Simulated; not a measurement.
Reactions of `BC(F)BC`.

Computed with an electronic-structure code on PBE0-D4/def2-TZVP structures; ΔE is electronic, products minus reactants. CCSD(T)/CBS adds triple-zeta CCSD(T) − MP2 to the extrapolated MP2 energy (def2 sets, frozen cores). This one scheme is used for every species. Elements past krypton have def2 core potentials. For As, Te outer-core shells are correlated without core-valence functions, which leaves a few kJ/mol of doubt a bond. Scalar relativity is left out up to krypton. One conformer a species, not always the lowest. Close contacts that the SMILES don't draw, and that count in the energies: F···B 1.87 Å in `B[SiH2]C(B)F`.

Task: Order these by ΔE at CCSD(T)/CBS, lowest first. (Best estimate.)
A. `BC(F)BC` + `C#CO` → `BC(F)OC#C` + `BC`
B. `BC(F)BC` + `B[SiH2]N` → `CBN` + `B[SiH2]C(B)F`
C. `BC(F)BC` → `CBB(C)F`
D. `BC(F)BC` + `[AsH3]` → `B[AsH2]` + `CBCF`
E. `BC(F)BC` → `BC(B)CF`
F. `BC(F)BC` + `N[SiH2][TeH]` → `B[Te][SiH2]N` + `CBCF`
G. `BC(F)BC` + `C=C[SiH](F)OC` → `BO[SiH](F)C=C` + `CBC(C)F`
H. `BC(F)BC` + H₂ → `BCBC` + H–F

Result: C (-205.5 kJ/mol), G (-188.4 kJ/mol), H (-123.3 kJ/mol), B (-78.0 kJ/mol), F (-57.6 kJ/mol), D (-7.1 kJ/mol), E (+33.3 kJ/mol), A (+93.6 kJ/mol).

Largest T1 diagnostic: 0.014, for `B[SiH2]C(B)F`.

Wall times of runs on species here: PBE0-D4/def2-TZVP vibrational analysis (13 runs), 0.15 s to 3.3 min each. They ran on 2 to 4 threads of various Arm Neoverse and Intel Xeon processors (where recorded). Some shared hosts; development build.
